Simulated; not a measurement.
All-electron atom: Th IV in [Xe] 4f14 5d10 5f1 6p6 6d2 (not the ground configuration). All-electron calculation, scalar-relativistic Kohn-Sham, PBE, spin-polarised, spherical densities, finite nucleus; open shells are filled with parallel spins first (spin-orbit coupling, left out, can overturn this in heavy ions); Fermi nuclear charge, rms radius 5.7848 fm. Program: a radial shooting solver on a logarithmic mesh with Libxc functionals.

Local quantities along the radius. ELF = 1/(1 + alpha^2) is the electron localisation function; alpha = (tau - tau_W)/tau_unif compares the Pauli kinetic energy density with that of the uniform gas (summed over spins). tau is taken from the large components.

```
   r/bohr * ELF (the largest magnitude, 0.999, reaches the edge; | marks zero)
 0.001383 |                                                      *
  0.00161 |                                                      *
 0.001874 |                                                      *
 0.002182 |                                                      *
  0.00254 |                                                      *
 0.002957 |                                                      *
 0.003443 |                                                      *
 0.004008 |                                                      *
 0.004666 |                                                      *
 0.005432 |                                                     *
 0.006323 |                                                     *
 0.007361 |                                                    *
  0.00857 |                                                   *
 0.009977 |                                               *
  0.01161 |                                         *
  0.01352 |                                *
  0.01574 |                        *
  0.01832 |                  *
  0.02133 |                  *
  0.02483 |                      *
  0.02891 |                             *
  0.03366 |                                    *
  0.03918 |                                       *
  0.04562 |                                       *
   0.0531 |                                   *
  0.06182 |                          *
  0.07255 |                   *
  0.08446 |                    *
  0.09832 |                           *
   0.1145 |                                   *
   0.1333 |                                      *
   0.1551 |                                 *
   0.1806 |                     *
   0.2102 |                *
   0.2448 |                       *
   0.2849 |                                  *
   0.3317 |                                       *
   0.3862 |                                   *
   0.4496 |                         *
   0.5233 |                *
   0.6093 |                    *
   0.7093 |                                *
   0.8257 |                                     *
   0.9613 |                               *
    1.119 |                   *
    1.303 |             *
    1.517 |                 *
    1.766 |                           *
    2.055 |                               *
    2.393 |                           *
    2.786 |                  *
    3.243 |         *
    3.775 |   *
    4.395 |*
    5.117 *
    5.957 *
    6.934 *
```

On this mesh the ELF has minima near r = 0.021, 0.073, 0.21, 0.52, 1.3 bohr, which separate the shells, and maxima near 0.039 (0.73), 0.13 (0.71), 0.33 (0.72), 0.83 (0.68), 2.1 (0.57).

Self-consistent cycle (total energy in hartree, residual of the potential): 1: -26407.11012, 2e+01; 2: -26425.26915, 1e+01; 3: -26429.17211, 1e+00; 4: -26428.85311, 4e-01; 5: -26428.87325, 1e-01; 6: -26428.88372, 3e-02; 7: -26428.88395, 2e-03; 8: -26428.88395, 8e-04; 9: -26428.88396, 5e-05; 10: -26428.88396, 2e-05; 11: -26428.88396, 2e-06; 12: -26428.88396, 6e-08; 13: -26428.88396, 3e-08; 14: -26428.88396, 6e-09.

Timing: the calculation behind this needed 0.3 s of wall time on one thread of Arm Neoverse V2. The host was shared, so the time is rough.
